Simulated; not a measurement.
Computed with an electronic-structure code on PBE0-D4/def2-TZVP structures; ΔE is electronic, products minus reactants. CCSD(T)/CBS adds triple-zeta CCSD(T) − MP2 to the extrapolated MP2 energy (def2 sets, frozen cores). This one scheme is used for every species. Elements past krypton have def2 core potentials. For Sn outer-core shells are correlated without core-valence functions, which leaves a few kJ/mol of doubt a bond. One conformer a species, not always the lowest.

`[CH3][SnH2][SiH2]S` + `BO` → `BO[SiH2]S` + `[CH3][SnH3]`  (cleavage of the Si–Sn bond)

```json
{"species": "`[CH3][SnH2][SiH2]S`", "CCSD(T)/CBS(def2) energy (Eh)": "-943.76693"}
{"species": "`BO`", "CCSD(T)/CBS(def2) energy (Eh)": "-101.80414"}
{"species": "`BO[SiH2]S`", "CCSD(T)/CBS(def2) energy (Eh)": "-789.92994"}
{"species": "`[CH3][SnH3]`", "CCSD(T)/CBS(def2) energy (Eh)": "-255.66383"}
```

Q: Work out ΔE.

A: ΔE = (-789.92994) + (-255.66383) − (-943.76693) − (-101.80414) = -0.02270 Eh = -0.62 eV.

Largest T1 diagnostic among the species: 0.014.

From PBE to PBE0 (25 % exact exchange), in def2-TZVPP and without D4, ΔE moves by −0.07 eV. In def2-TZVPP, CCSD(T) changes the Hartree–Fock value by +0.27 eV (the triples alone add +0.04 eV) and MP2 changes it by +0.27 eV. The D4 term adds +0.04 eV with B3LYP and +0.03 eV with PBE0; it sums over pairs of atoms, weighted by their polarisabilities, and B3LYP, whose exchange is more repulsive, gets the larger term.

B3LYP here is the variant with VWN-RPA as its local correlation; programs differ in this.

Wall times of runs on species here (5 to 12 atoms): PBE0-D4/def2-TZVPP single point (4 runs), 0.65 to 4.5 s each; CCSD(T)/def2-TZVPP single point (4 runs), 2.5 s to 4 min each. They ran on 2 to 4 threads of Arm Neoverse V2 or Intel Xeon Platinum 8175M (where recorded). Some hosts were shared, so the times are rough. The program was a development build.
